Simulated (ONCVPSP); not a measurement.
LDA (Perdew-Wang 92) ONCV dataset for europium (Eu), scalar-relativistic all-electron reference.

ONCVPSP 4.0.1 was run on this input:

```
# ATOM AND REFERENCE CONFIGURATION
# atsym  z   nc   nv     iexc    psfile
  Eu 63.00    9    3  -001012      upf
#
#   n    l    f
    1    0    2.00
    2    0    2.00
    2    1    6.00
    3    0    2.00
    3    1    6.00
    3    2   10.00
    4    0    2.00
    4    1    6.00
    4    2   10.00
    4    3    7.00
    5    0    2.00
    5    1    6.00
#
# PSEUDOPOTENTIAL AND OPTIMIZATION
# lmax
    3
#
#   l,   rc,      ep,       ncon, nbas, qcut
    0    1.35    0.00    4    7    5.20
    1    2.00    0.00    3    7    6.10
    2    1.85    0.16    4    9    5.00
    3    1.00    0.00    5   10   17.00
#
# LOCAL POTENTIAL
# lloc, lpopt,  rc(5),   dvloc0
    4    5    0.90    1.00
#
# VANDERBILT-KLEINMAN-BYLANDER PROJECTORs
# l, nproj, debl
    0    3    0.70
    1    2    2.60
    2    3    1.20
    3    2    3.30
#
# MODEL CORE CHARGE
# icmod, fcfact, rcfact
    1    0.40    0.00
#
# LOG DERIVATIVE ANALYSIS
# epsh1, epsh2, depsh
   -4.00    5.00    0.02
#
# OUTPUT GRID
# rlmax, drl
    6.00    0.01
#
# TEST CONFIGURATIONS
# ncnf
    4
# nvcnf
#   n    l    f
    4
    4    3    7.00
    5    0    2.00
    5    1    6.00
    6    0    2.00
#
    4
    4    3    7.00
    5    0    2.00
    5    1    6.00
    6    0    1.00
#
    3
    4    3    6.00
    5    0    2.00
    5    1    6.00
#
    5
    4    3    7.00
    5    0    2.00
    5    1    6.00
    5    2    1.00
    6    0    1.00
#
```

Command:

```bash
oncvpsp.x < Eu.dat > Eu.out
```

The program printed (shortened: citation, most of the input echo, consistency checks and plot data are left out):

```
[... start of the log left out ...]
    4    1    6.00    -9.9682988E+00
    4    2   10.00    -5.4466110E+00
    4    3    7.00    -6.0431146E-01
    5    0    2.00    -2.1487982E+00
    5    1    6.00    -1.3768929E+00

Reference configufation results
  iterations    32
  all-electron total energy (Ha)   -1.08360322D+04

Begin loop to  construct optimized pseudo wave functions
and semi-local pseudopoentials for all angular momenta

WARNING wellstate: negative energy specified for n= 6 l=  0
WARNING scattering state with energy  0.25000000
WARNING will be used for the first projector

   Wellstate for l =  0  n =  7
     eigenvalue =   0.2500
     asymptotic potential =   0.7500
     half-point radius =  4.7483

   Wellstate for l =  0  n =  7
     eigenvalue =   0.9500
     asymptotic potential =   1.4500
     half-point radius =  3.2720

Calculating optimized projector #   1

 for l=   0

    Fraction of norm inside rc  0.513010
    Optimizing pswf for qcut=   5.19 a_B^-1,  ecut=  13.48 Ha
    Residual kinetic energy error=  8.29D-03 Ha
 ERROR pspot:  first pseudo wave function has node,          program will stop
 ERROR pspot: try changing psp parameters for this l
```

The run stopped because the optimised pseudo-wave of the first projector has a node, so the radial equation cannot be inverted for a potential.

The run took about 0.25 s on one core of a shared server CPU.
